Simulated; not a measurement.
Start from `BNC(C)C` and change one atom or group to get `CC(C)[Si]N`.

PBE0-D4/def2-TZVP geometries, multiplicity 1. Each molecule was computed in one conformer, which needn't be the lowest.

```json
{"property": "LUMO energy (PBE/def2-TZVPP) / eV", "`BNC(C)C`": "-0.67"}
{"property": "LUMO energy (PBE0/def2-TZVPP) / eV", "`BNC(C)C`": "0.27"}
{"property": "ideal-gas entropy at 298 K and 1 bar (rigid rotor, harmonic PBE0-D4/def2-TZVP) / J/(mol·K)", "`BNC(C)C`": "329"}
{"property": "LUMO energy (ωB97M-V/def2-TZVPP) / eV", "`BNC(C)C`": "2.04"}
{"property": "zero-point energy (PBE0-D4/def2-TZVP) / kJ/mol", "`BNC(C)C`": "349.7"}
{"property": "HOMO–LUMO gap (PBE0/def2-TZVPP) / eV", "`BNC(C)C`": "8.10"}
```

Question: What does the change do to each property? (An estimate is asked.)

Answer: the program gave:
```
                                                                                  property  `CC(C)[Si]N`  shift
                                                         LUMO energy (PBE/def2-TZVPP) / eV         -1.89  -1.22
                                                        LUMO energy (PBE0/def2-TZVPP) / eV         -1.06  -1.33
ideal-gas entropy at 298 K and 1 bar (rigid rotor, harmonic PBE0-D4/def2-TZVP) / J/(mol·K)           349     20
                                                     LUMO energy (ωB97M-V/def2-TZVPP) / eV          0.87  -1.17
                                            zero-point energy (PBE0-D4/def2-TZVP) / kJ/mol         315.1  -34.6
                                                      HOMO–LUMO gap (PBE0/def2-TZVPP) / eV          4.81  -3.29
```

With PBE0 the HOMO rises by 1.96 eV and the LUMO falls by 1.33 eV, so the gap narrows by about 3.29 eV. PBE moves the HOMO by 1.74 eV and ωB97M-V by 2.22 eV. The zero-point energy changes by -34.6 kJ/mol with -3 modes. Modes under 60 cm⁻¹, often nearly free rotors, make the harmonic entropy too high.

Positive LUMOs are unbound, so they and the gaps depend on the basis.

Wall-clock times of runs on species here (14 to 15 atoms): PBE0-D4/def2-TZVPP single point (2 runs), 2.7 to 3.4 s each; B97M-V/def2-TZVPP single point (2 runs), 8.5 to 11 s each; wB97M-V/def2-TZVPP single point (2 runs), 11 to 13 s each; PBE0-D4/def2-TZVP relaxation (2 runs), 14 to 94 s each; PBE0-D4/def2-TZVP vibrational analysis (2 runs), 2.9 to 3.3 min each. They ran on 4 threads of Arm Neoverse V2. The hosts were shared, so the times are rough. The program was a development build.
